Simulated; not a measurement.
Mt11+, configuration [Xe] 4f14 5d9 5f14 6s2 6p5 (not the ground configuration). Calculated with a radial shooting solver on a logarithmic mesh with Libxc functionals: scalar-relativistic Kohn-Sham, r2SCAN, spin-polarised, spherical densities, finite nucleus; open shells are filled with parallel spins first (spin-orbit coupling, left out, can overturn this in heavy ions); meta-GGA in the generalised Kohn-Sham scheme; Fermi nuclear charge, rms radius 6.02 fm (estimated from 0.836 A^(1/3) + 0.57 fm).

Radial electron density D(r) = 4 pi r^2 rho(r):

```
   r/bohr * D(r) (the largest magnitude, 223, reaches the edge; | marks zero)
 0.001247 |                 *
 0.001663 |                      *
   0.0022 |                            *
 0.002935 |                                 *
 0.003883 |                                      *
 0.005179 |                                         *
 0.006853 |                                        *
  0.00914 |                                     *
  0.01209 |                                  *
  0.01613 |                                    *
  0.02134 |                                             *
  0.02846 |                                                      *
  0.03766 |                                                     *
  0.05023 |                                             *
  0.06646 |                                             *
  0.08864 |                                                      *
   0.1173 |                                                *
   0.1564 |                                    *
    0.207 |                                         *
   0.2761 |                                  *
   0.3653 |                  *
   0.4872 |                *
   0.6446 |             *
   0.8597 |       *
    1.138 |   *
    1.517 |*
    2.007 *
    2.677 *
```

D(r) has 5 maxima, at r = 0.00570, 0.0324, 0.0945, 0.222, 0.511 bohr, and minima at 0.0129, 0.0575, 0.162, 0.432 bohr, inside which lie 1.79, 10.52, 30.34, 63.04 electrons.

Timing: the run behind this took 0.45 s of wall time on one thread (processor not recorded).
